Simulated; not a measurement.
C2H6ClSn (SMILES [CH3][Sn]([CH3])[Cl]), doublet, geometry from GFN2-xTB (such geometries of metal compounds can be far from the true shape) (the spin is typed, not shown lowest) (all electrons, no relativity); the program with SVWN5/3-21G.

A correct input:

Input for the program:
Input:
```yaml
crystal:
  periodic: [false, false, false]
  atoms:
    - {symbol: Sn, position_ang: [-0.32957796, 0.23602977, 0.25975969]}
    - {symbol: C, position_ang: [-1.64327838, -1.40306982, -0.73696367]}
    - {symbol: H, position_ang: [-1.11988894, -1.66663730, -1.64973902]}
    - {symbol: H, position_ang: [-2.62897012, -1.01339805, -0.96369662]}
    - {symbol: H, position_ang: [-1.72080176, -2.26965413, -0.08994682]}
    - {symbol: C, position_ang: [0.20993063, 1.84047730, -1.33415105]}
    - {symbol: H, position_ang: [0.52437768, 1.27617614, -2.20544543]}
    - {symbol: H, position_ang: [1.02468414, 2.46197206, -0.98026560]}
    - {symbol: H, position_ang: [-0.65419935, 2.45088516, -1.56934430]}
    - {symbol: Cl, position_ang: [1.74434016, -0.92148691, 0.40571420]}
basis:
  gaussian:
    orbitals: 3-21G.json
hamiltonian:
  xc: {name: SVWN5}
magnetization: {spin_polarized: true, initial_magnetization: 1}
```
The basis file holds 3-21G in the JSON format of the Basis Set Exchange.

It converges to -6528.96896 Eh.

Edit:
```diff
 crystal:
-  periodic: [false, false, false]
   atoms:
```

**Question.** Predict the outcome of the edited job.

**Answer.** periodic was left out. The program stops before any SCF cycle: `Error: YAML parse error: error: line 2 column 3: crystal: missing field 'lattice' (a structure is typed as 'lattice' and 'atoms', a molecule's as 'atoms' in Å alone, or read from a run's directory, 'checkpoint')`.

Edit:
```diff
   xc: {name: SVWN5}
-magnetization: {spin_polarized: true, initial_magnetization: 1}
```

**Question.** What happens when this is run?

**Answer.** The magnetization block was left out for an open shell. The run ends without an error, but with the result of another method (restricted open-shell): -6528.96883 Eh against -6528.96896 Eh for the correct input (0.084 kcal/mol).

Edit:
```diff
 crystal:
-  periodic: [false, false, false]
+  periodic: [true, true, true]
   atoms:
```

**Question.** What does the program do after this edit?

**Answer.** periodic was left true beside a Gaussian basis. The program stops before any SCF cycle: `Error: YAML parse error: error: line 2 column 3: crystal: missing field 'lattice' (a structure is typed as 'lattice' and 'atoms', a molecule's as 'atoms' in Å alone, or read from a run's directory, 'checkpoint')`.

Edit:
```diff
   xc: {name: SVWN5}
-magnetization: {spin_polarized: true, initial_magnetization: 1}
+magnetization: {spin_polarized: true, initial_magnetization: 3}
```

**Question.** What happens when this is run?

**Answer.** 3 unpaired electrons were typed, another state of the same parity. The run ends without an error, but with the wrong result: -6528.77162 Eh against -6528.96896 Eh for the correct input (123.8 kcal/mol). Signs: <S^2> 3.75 in place of 0.75.
